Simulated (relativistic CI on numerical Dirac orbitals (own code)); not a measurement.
Computed by Dirac-Coulomb-Breit CI, orbitals from a KLI potential per configuration, model QED (radiative potential, 1s self-energy scaled to tabulated hydrogen-like ionisation energies up to Z = 110 and extrapolated), unscaled Slater integrals (own radial code, finite nucleus).

Configuration list (outside the closed core [Ar] 3d10): 4s2.4p6.4d10.4f11, 4s2.4p6.4d9.4f12, 4s2.4p6.4d8.4f13, 4s2.4p6.4d10.4f10.5s, 4s2.4p6.4d10.4f9.5s2, 4s2.4p5.4d10.4f12, 4s2.4p6.4d10.4f10.5p, 4s2.4p6.4d10.4f9.5s.5p, 4s2.4p6.4d9.4f11.5s, 4s2.4p6.4d10.4f10.5d, 4s2.4p4.4d10.4f13, 4s2.4p6.4d9.4f10.5s2, 4s.4p6.4d10.4f12, 4s2.4p6.4d10.4f9.5p2, 4s2.4p5.4d9.4f13, 4s2.4p6.4d10.4f10.6s, 4p6.4d10.4f13, 4s.4p6.4d9.4f13, 4s.4p5.4d10.4f13, 4s.4p6.4d10.4f11.5s, 4p6.4d10.4f12.5s, 4p6.4d10.4f12.5p, 4p6.4d10.4f11.5s2. Levels of other configurations are missing.

At this charge energies of transitions that change n are usually good to better than 1 %, and those within a shell (Δn = 0) to a few per cent.

Outline of the computed level scheme of Cn LVI. Lowest level of each configuration: 4s2.4p6.4d10.4f11 4I°_15/2 at 0.000 eV; 4s2.4p6.4d10.4f10.5s 6I_17/2 at 475.960 eV.

LS names give the leading component of a level, which can be under half, so a name can repeat, a term be missing and a line seem to break the LS rules.

Run time: the calculation behind this took 20 s (wall time) on one thread (processor not recorded).
